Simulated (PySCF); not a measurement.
The PySCF input:
```python
from pyscf import gto, scf, dft

mol = gto.M(
    atom='''
As    0.00000000    0.00000000    0.00000000
''',
    basis='sto-3g',
    spin=3,
    verbose=4,
)

mf = dft.UKS(mol)
mf.xc = 'm062x'
mf.kernel()
```

Problem. Predict the HOMO energy from M062X/STO-3G (PySCF).

Solution. -4.58 eV

Problem. Predict the total energy from M062X/STO-3G.

Solution. -2210.4966 Eh

These values belong to the state on which the SCF converged, which isn't shown to be the lowest.
